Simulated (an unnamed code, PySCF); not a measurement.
This PySCF input computes a CCSD(T)/cc-pVDZ energy:

```python
from pyscf import gto, scf, mp, cc as ccmod

mol = gto.M(
    atom='''
    C     1.54950262    0.03541386   -0.03666936
    C     0.07274314    0.11773600    0.06451624
    C    -0.96170164    0.80437000    0.49431824
    C    -1.13702037   -0.61306389   -0.30810985
    H     1.94832719   -0.87013057    0.44491615
    H     1.89228484    0.00110116   -1.08181019
    H     2.02253847    0.90412733    0.44170104
    H    -1.47315837   -1.50156545    0.24513677
    H    -1.53113469   -0.60026836   -1.33427542
    ''',
    basis='cc-pvdz',
    charge=-1,
    spin=0,
    verbose=4,
)

mf = scf.RHF(mol)
mf.conv_tol = 1e-10
mf.max_cycle = 100
mf.kernel()
mp2 = mp.MP2(mf, frozen=4).run()
cc = ccmod.CCSD(mf, frozen=4)
cc.max_cycle = 100
cc.kernel()
et = cc.ccsd_t()
print(f'E(CCSD(T)) = {cc.e_tot + et:.9f}')
```

### Question
Write the same calculation for the unnamed code and say what it gives.

### Answer

Unnamed-code input:
```yaml
crystal:
  periodic: [false, false, false]
  atoms:
    - {symbol: C, position_ang: [1.54950262, 0.03541386, -0.03666936]}
    - {symbol: C, position_ang: [0.07274314, 0.11773600, 0.06451624]}
    - {symbol: C, position_ang: [-0.96170164, 0.80437000, 0.49431824]}
    - {symbol: C, position_ang: [-1.13702037, -0.61306389, -0.30810985]}
    - {symbol: H, position_ang: [1.94832719, -0.87013057, 0.44491615]}
    - {symbol: H, position_ang: [1.89228484, 0.00110116, -1.08181019]}
    - {symbol: H, position_ang: [2.02253847, 0.90412733, 0.44170104]}
    - {symbol: H, position_ang: [-1.47315837, -1.50156545, 0.24513677]}
    - {symbol: H, position_ang: [-1.53113469, -0.60026836, -1.33427542]}
basis:
  gaussian:
    orbitals: cc-pVDZ
total_charge: -1
magnetization: {spin_polarized: false}
correlation: {method: ccsd_t, electrons: outside_noble_gas}
```
It gives -154.84076 Eh, and PySCF -154.84076 Eh, a difference of 0.00 mEh, from the treatment of integrals.
